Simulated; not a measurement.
C2H8OSi2 can be A, `[SiH3]C[SiH]1CO1`, or B, `COC1[SiH2][SiH2]1`.

Program: an electronic-structure code. Geometries: PBE0-D4/def2-TZVP. ΔE: electronic, gas phase. CCSD(T)/CBS adds triple-zeta CCSD(T) − MP2 to the extrapolated MP2 energy (def2 sets, frozen cores). Functionals use def2-TZVPP. B3LYP here is the variant with VWN-RPA as its local correlation; programs differ in this. One conformer a species, not always the lowest.

**Question.** Which is lower in electronic energy at CCSD(T)/CBS, and by how much? (An estimate is asked.)

**Answer.** The program gave: A, by 46.7 kcal/mol.

**Question.** Give E(B) − E(A) in kcal/mol with PBE0-D4, r2SCAN-D4, PBE-D4, CCSD/def2-TZVPP, B2PLYP, B3LYP-D4, MP2/def2-TZVPP. (Estimate.)

**Answer.** Computed: PBE0-D4 42.0, r2SCAN-D4 44.8, PBE-D4 40.2, CCSD/def2-TZVPP 46.9, B2PLYP 46.7, B3LYP-D4 44.4, MP2/def2-TZVPP 49.5. None reverses the order clearly.

Largest T1 diagnostic: 0.013.

From PBE to PBE0 (25 % exact exchange), in def2-TZVPP and without D4, E(B) − E(A) moves by +1.7 kcal/mol.

Wall times of runs on species here (13 atoms): PBE-D4/def2-TZVPP single point (2 runs), 3 to 3.3 s each; CCSD(T)/def2-TZVPP single point (2 runs), 3.6 to 4.2 min each. They ran on 4 threads of Arm Neoverse V1 or Intel Xeon 6975P-C. The hosts were shared, so the times are rough. The program was a development build.
